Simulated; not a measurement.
Results of a calculation; reference values are marked as such.
Ts, 117 electrons, occupied as [Xe] 4f14 5d(3/2: 4, 5/2: 6) 5f14 6s2 6p6 6d10 7s2 7p5 (a chosen configuration; the ground configuration is not known).

Level of theory: Dirac Kohn-Sham, BLYP, spin-unpolarised, spherical densities, finite nucleus; open shells fill j = l - 1/2 first; Fermi nuclear charge, rms radius 6.13 fm (estimated from 0.836 A^(1/3) + 0.57 fm) (a radial shooting solver on a logarithmic mesh with Libxc functionals).

Energy parts (hartree):
part                        energy
total                  -53528.7388
kinetic                 80803.3863
electron-nucleus      -152278.0558
Hartree                 18719.0461
exchange-correlation     -773.1155

Orbitals (lengths in bohr, moments of r in powers of bohr; r(90%) holds 90 % of the orbital's charge):
orbital	occ.	eigenvalue (hartree)	r(90%)	small-component weight
1s1/2	2	-7945.729	0.0173	2.31e-01
2s1/2	2	-1651.639	0.0600	5.77e-02
2p1/2	2	-1618.341	0.0499	5.89e-02
2p3/2	4	-1102.777	0.0692	4.27e-02
3s1/2	2	-447.5047	0.147	2.03e-02
3p1/2	2	-429.3866	0.139	2.06e-02
3p3/2	4	-303.7432	0.174	1.57e-02
3d3/2	4	-273.5724	0.154	1.56e-02
3d5/2	6	-253.4389	0.162	1.47e-02
4s1/2	2	-131.0206	0.304	8.03e-03
4p1/2	2	-121.7173	0.300	8.00e-03
4p3/2	4	-85.38323	0.364	6.13e-03
4d3/2	4	-70.55079	0.359	5.90e-03
4d5/2	6	-64.99977	0.375	5.53e-03
4f5/2	6	-45.60694	0.355	5.17e-03
4f7/2	8	-43.94998	0.362	5.02e-03
5s1/2	2	-35.78894	0.584	3.13e-03
5p1/2	2	-31.46388	0.594	3.03e-03
5p3/2	4	-20.71084	0.717	2.26e-03
5d3/2	4	-14.31981	0.763	2.02e-03
5d5/2	6	-12.85233	0.798	1.87e-03
6s1/2	2	-7.43029	1.16	1.01e-03
6p1/2	2	-5.75239	1.22	9.13e-04
5f5/2	6	-5.20105	0.924	1.45e-03
5f7/2	8	-4.86485	0.945	1.39e-03
6p3/2	4	-3.23944	1.53	6.07e-04
6d3/2	4	-1.22333	1.91	4.11e-04
6d5/2	6	-0.99425	2.05	3.62e-04
7s1/2	2	-0.85701	2.71	2.02e-04
7p1/2	2	-0.44016	3.26	1.43e-04
7p3/2	3	-0.16348	4.84	6.38e-05

The highest occupied level is 7p3/2 at -4.449 eV. The density falls to 0.001 e/bohr^3 at r = 4.90 bohr. The electron density at the nucleus is 5.553e+07 e/bohr^3.

Timing: the calculation behind this needed 0.28 s of wall time on one thread (processor not recorded).
